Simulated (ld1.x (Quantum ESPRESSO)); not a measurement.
# Pseudopotential generation for Al (Z = 13): ultrasoft, BLYP, scalar-relativistic.

- Element: Al
- Generator: ld1.x (Quantum ESPRESSO) 7.5
- Type: ultrasoft
- Functional: BLYP
- Relativity: scalar-relativistic
- Frozen core: [Ne]
- Valence charge: 3
- Reference configuration: 3s2 3p1
- Partial waves: 3s (bound): rcut 1.50, rcutus 1.60 bohr; 3s channel at 1.65 Ry: rcut 1.50, rcutus 1.60 bohr; 3p (bound): rcut 2.25, rcutus 2.85 bohr; 3p channel at 0.7 Ry: rcut 2.25, rcutus 2.85 bohr; 3d channel at -0.1 Ry: rcut 2.10, rcutus 2.70 bohr; 3d channel at 0.95 Ry: rcut 2.10, rcutus 2.70 bohr
- Local potential: all-electron potential smoothed inside 2.20 bohr (lloc = -1)
- Core correction: none
- Augmentation charge: PSQ, inside the norm-conserving radii

All-electron outer shells of the reference configuration (BLYP, scalar-relativistic, ld1.x):

```
shell  level (eV)  outermost node (bohr)  outermost maximum (bohr)
   2s     -107.94                   0.16                      0.50
   2p      -69.61                      –                      0.43
   3s       -7.63                   0.80                      2.06
   3p       -2.56                   0.82                      2.64
```

**Question.** Does this generation succeed?

**Answer.** No. ld1.x (Quantum ESPRESSO) 7.5 stopped with "chargeps: negative rho": the pseudo-density turned negative during the self-consistent test, most likely because a state had been found with a wrong node count and its wave set to zero before. Before that it printed "Warning: n=1, l=0 expected 0 nodes, found 1".

The calculation behind this lasted 0.31 s of wall time on one thread (processor not recorded).
